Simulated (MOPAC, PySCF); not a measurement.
ortho-As2B10H10, neutral singlet in the gas phase. 

Z-matrix (Å, degrees):
```
B
H 1 1.1998
B 1 1.7714 2 119.24
H 3 1.2013 1 123.76 2 0.39
B 3 1.7697 4 123.12 1 74.30
H 5 1.2002 3 119.68 4 -0.35
B 5 1.7561 6 116.96 3 -72.59
H 7 1.1996 5 125.20 6 0.00
B 5 1.7697 6 119.68 7 -72.59
H 9 1.2013 5 123.12 6 0.35
B 1 1.7714 2 119.24 3 73.95
H 11 1.2013 1 123.76 2 -0.39
B 11 1.7697 12 123.12 1 -74.30
H 13 1.2002 11 119.68 12 0.35
B 13 1.7561 14 116.96 11 72.59
H 15 1.1996 13 125.20 14 0.00
B 13 1.7697 14 119.68 15 72.59
H 17 1.2013 13 123.12 14 -0.35
B 17 1.7714 18 123.76 13 -74.30
H 19 1.1998 17 119.24 18 0.39
As 11 2.1120 12 108.77 13 -144.34
As 9 2.1120 10 108.77 5 -144.34
```
Charge 0, spin multiplicity 1.

All levels are single points at this geometry (PBE0-D3(BJ)/def2-SVP); Pople sets use spherical d functions. Orbital energies aren't observables, and empty levels follow the basis.

HF/6-31G* in PySCF gives HOMO (eV) = -10.99.

Estimate the HOMO (eV) from each of these levels: B3LYP-D3(BJ)/def2-SVPD in PySCF; PBE-D3(BJ)/def2-SVPD in PySCF; ωB97X-D3(BJ)/def2-SVPD in PySCF; B3LYP/6-31G* in PySCF; PBE/6-31G* in PySCF; PM3 in MOPAC; PM6 in MOPAC; PM7 in MOPAC.


```json
[
 {"level": "B3LYP-D3(BJ)/def2-SVPD in PySCF", "HOMO (eV)": "-8.36"},
 {"level": "PBE-D3(BJ)/def2-SVPD in PySCF", "HOMO (eV)": "-7.42"},
 {"level": "ωB97X-D3(BJ)/def2-SVPD in PySCF", "HOMO (eV)": "-10.84"},
 {"level": "B3LYP/6-31G* in PySCF", "HOMO (eV)": "-8.22"},
 {"level": "PBE/6-31G* in PySCF", "HOMO (eV)": "-7.28"},
 {"level": "PM3 in MOPAC", "HOMO (eV)": "-10.94"},
 {"level": "PM6 in MOPAC", "HOMO (eV)": "-10.28"},
 {"level": "PM7 in MOPAC", "HOMO (eV)": "-10.93"}
]
```
